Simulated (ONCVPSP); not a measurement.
**PBEsol ONCV dataset for iridium, scalar-relativistic all-electron reference.**

Input for ONCVPSP 4.0.1:

```
# ATOM AND REFERENCE CONFIGURATION
# atsym  z   nc   nv     iexc    psfile
  Ir 77.00   12    2  -116133      upf
#
#   n    l    f
    1    0    2.00
    2    0    2.00
    2    1    6.00
    3    0    2.00
    3    1    6.00
    3    2   10.00
    4    0    2.00
    4    1    6.00
    4    2   10.00
    4    3   14.00
    5    0    2.00
    5    1    6.00
    5    2    7.00
    6    0    1.50
#
# PSEUDOPOTENTIAL AND OPTIMIZATION
# lmax
    2
#
#   l,   rc,      ep,       ncon, nbas, qcut
    0    2.00    0.00    4    9    3.10
    1    2.00    0.34    4    7    4.60
    2    2.25    0.00    3    8    8.10
#
# LOCAL POTENTIAL
# lloc, lpopt,  rc(5),   dvloc0
    4    2    1.75    2.00
#
# VANDERBILT-KLEINMAN-BYLANDER PROJECTORs
# l, nproj, debl
    0    2    1.60
    1    2    3.50
    2    2    0.40
#
# MODEL CORE CHARGE
# icmod, fcfact, rcfact
    3    2.75    1.55
#
# LOG DERIVATIVE ANALYSIS
# epsh1, epsh2, depsh
   -2.00    5.00    0.02
#
# OUTPUT GRID
# rlmax, drl
    6.00    0.01
#
# TEST CONFIGURATIONS
# ncnf
    4
# nvcnf
#   n    l    f
    2
    5    2    7.00
    6    0    2.00
#
    2
    5    2    7.00
    6    0    1.00
#
    2
    5    2    7.00
    6    0    0.00
#
    2
    5    2    8.00
    6    0    1.00
#
```

Command:

```bash
oncvpsp.x < Ir.dat > Ir.out
```

The program printed (shortened: citation, most of the input echo, consistency checks and plot data are left out):

```
ONCVPSP  (Optimized Norm-Conservinng Vanderbilt PSeudopotential)
scalar-relativistic version 4.0.1

#   n    l    f        energy (Ha)
    1    0    2.00    -2.7971909E+03
    2    0    2.00    -4.8945245E+02
    2    1    6.00    -4.2523258E+02
    3    0    2.00    -1.1458479E+02
    3    1    6.00    -9.5811040E+01
    3    2   10.00    -7.5151670E+01
    4    0    2.00    -2.4548197E+01
    4    1    6.00    -1.8391408E+01
    4    2   10.00    -1.0835015E+01
    4    3   14.00    -2.4346566E+00
    5    0    2.00    -3.7506133E+00
    5    1    6.00    -2.1593212E+00
    5    2    7.00    -4.0952324E-01
    6    0    1.50    -3.6386475E-01

Reference configufation results
  iterations    27
  all-electron total energy (Ha)   -1.78223539D+04

Begin loop to  construct optimized pseudo wave functions
and semi-local pseudopoentials for all angular momenta

   Wellstate for l =  0  n =  7
     eigenvalue =   1.2361
     asymptotic potential =   1.7361
     half-point radius =  3.2762

Calculating optimized projector #   1

 for l=   0

    Fraction of norm inside rc  0.204009
    Optimizing pswf for qcut=   3.09 a_B^-1,  ecut=   4.78 Ha
    Residual kinetic energy error=  6.55D-04 Ha
 ERROR pspot:  first pseudo wave function has node,          program will stop
 ERROR pspot: try changing psp parameters for this l
```

The run stopped because the optimised pseudo-wave of the first projector has a node, so the radial equation cannot be inverted for a potential.

The run took about 0.4 s on one core of a shared server CPU.
